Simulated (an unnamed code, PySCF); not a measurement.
Reaction R1 + R2 → P1, each structure at its B3LYP-D3(BJ)/def2-TZVP stationary point, reached from a drawn start (curvature not checked).
R1: HCl (SMILES Cl), charge 0, multiplicity 1.
R2: NH3 (SMILES N), charge 0, multiplicity 1.
P1, ClH4N (SMILES Cl.N) (charge 0, multiplicity 1):
```xyz
6

N      0.0001     0.0000    -0.6225
H      0.9485     0.0000    -0.9805
H     -0.4742     0.8214    -0.9804
H     -0.4742    -0.8214    -0.9804
H     -0.0001     0.0000     1.1107
Cl    -0.0002     0.0000     2.4528
```

P less R. No zero-point or thermal terms. One arrangement of each flexible species, with no search for the lowest. No counterpoise correction.

Correlated levels freeze the cores.

Run with the unnamed code with Gaussian orbitals; PySCF for the D3/D4 terms. Each number belongs to the level named beside it.

```csv
level,reaction energy (kJ/mol)
PBE-D4/def2-TZVPPD,-47.7
BLYP/def2-TZVPPD,-35.3
revPBE-D3(BJ)/def2-TZVPPD,-42.8
B3LYP-D3(BJ)/def2-TZVPPD,-40.7
PBE0-D3(BJ)/def2-TZVPPD,-44.2
BHLYP-D4/def2-TZVPPD,-36.6
wB97M-V/def2-TZVPPD,-35.4
MP2/aug-cc-pV(Q+d)Z,-38.0
CCSD/aug-cc-pV(D+d)Z,(withheld)
```

Problem. Fill in the missing entries.

Solution. 
- CCSD/aug-cc-pV(D+d)Z, reaction energy (kJ/mol): -32.8
